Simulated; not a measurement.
Values are calculated unless marked as measured or tabulated.
Species: Ge V. Configuration: [Ar] 3d10.

Code: a radial shooting solver on a logarithmic mesh with Libxc functionals. Model: Dirac Kohn-Sham, PBE, spin-unpolarised, spherical densities, point nucleus.

Energy parts (hartree):
total: -2095.10984
kinetic: 2139.57885
electron-nucleus: -5005.35254
Hartree: 849.07512
exchange-correlation: -78.41128

Orbitals (lengths in bohr, moments of r in powers of bohr; r(90%) holds 90 % of the orbital's charge):
orbital  occ.  eigenvalue (hartree)  r(90%)       <r^4>
1s1/2       2             -404.5431  0.0840  0.00002275
2s1/2       2             -52.20127   0.325    0.004688
2p1/2       2             -46.63475   0.297    0.003291
2p3/2       4             -45.46291   0.302    0.003514
3s1/2       2              -7.99629   0.932      0.3235
3p1/2       2              -6.15882   0.981      0.3966
3p3/2       4              -6.00139   0.997      0.4229
3d3/2       4              -2.88055    1.20      0.9359
3d5/2       6              -2.85856    1.21      0.9591

The highest occupied level is 3d5/2 at -77.785 eV. The density falls to 0.001 e/bohr^3 at r = 2.36 bohr.

Run on one thread of a shared host, so times are rough (Arm Neoverse N1): 0.13 s of CPU time, 0.13 s wall, 15 iterations on 2476 mesh points.
